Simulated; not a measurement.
Gas-phase electronic energies from the program, PBE0-D4/def2-TZVP geometries. CCSD(T)/CBS is the MP2 limit (def2-TZVPP, def2-QZVPP) plus CCSD(T) − MP2 in def2-TZVPP, frozen cores. Functionals use def2-TZVPP. Each species was taken in one conformer, which may not be the lowest.

Consider the isomerisation: `[SiH3]/N=C\N[SiH3]` → `C=N[SiH](N)[SiH3]`.

```tsv
level	ΔE (kJ/mol)
ωB97M-V	-0.8
MP2/def2-TZVPP	0.1
CCSD/def2-TZVPP	-8.5
CCSD(T)/def2-TZVPP	-7.8
```

(1) What does CCSD(T)/CBS give? (Best estimate.)

Largest T1 diagnostic among the species: 0.014.

## Answers

(1) Computed: -8.8 kJ/mol. The listed levels differ from it by 8.0, 8.9, 0.3, 1.0 kJ/mol.

The D4 term adds +3.6 kJ/mol with B3LYP and +1.8 kJ/mol with PBE0; it sums over pairs of atoms, weighted by their polarisabilities, and B3LYP, whose exchange is more repulsive, gets the larger term.

CCSD(T)/CBS has its own doubt, a few kJ/mol and more with outer-core shells, so smaller differences from it don't rank the levels.

B3LYP here is the variant with VWN-RPA as its local correlation; programs differ in this.

Wall-clock times of runs on species here (13 atoms): PBE0-D4/def2-TZVPP single point (2 runs), 2.1 to 4.2 s each; CCSD(T)/def2-TZVPP single point (2 runs), 2.5 to 4.3 min each. They ran on 4 threads of Arm Neoverse V1 or Intel Xeon 6975P-C. The hosts were shared with other jobs. The program was a development build.
